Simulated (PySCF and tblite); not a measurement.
Values are calculated unless marked as measured or tabulated.
System: C7H6FO (charge +1), numbered as in [H]/[O+:1]=[CH:2]\[c:3]1[cH:4][cH:5][c:6]([F:7])[cH:8][cH:9]1.

For the rotation about the C3–C2 bond (torsion C4–C3–C2–O1 from 0° to 180°, rising): electronic barrier 22.17 kcal/mol, zero-point change -1.02 kcal/mol, thermal and entropy terms at 400 K a further 0.24 kcal/mol (symmetry numbers apart). The minimum is Cs, the saddle Cs. Level: PBE0/pcSseg-1 + D3(BJ) on GFN2-xTB stationary points, with GFN2-xTB thermal terms. Rate constants are transition-state-theory values, counting equivalent paths, without tunnelling. Programs: tblite and PySCF.

Problem. How many equivalent paths lead out of the minimum?

Solution. 2: the symmetry number of the minimum is 1, that of the saddle displaced along its mode 1, and the displaced saddle is chiral while the minimum is not, which doubles the count.

Problem. Work out the rate at 400 K.

Solution. ΔG‡ = 21.39 kcal/mol; k_B T/h = 8.3×10¹² s⁻¹; exp(−ΔG‡/RT) = 2.1×10⁻¹²; times 2 gives k = 34 s⁻¹. Wigner's tunnelling factor for the 381i cm⁻¹ mode would be 1.08.

The ion is treated without a counter-ion.

Run time: the calculation behind this (15 atoms in its input) took 57 s (wall time) on one thread of Intel Xeon Platinum 8488C, with a peak memory of 0.89 GiB. The host was shared with other jobs, which can slow a run.
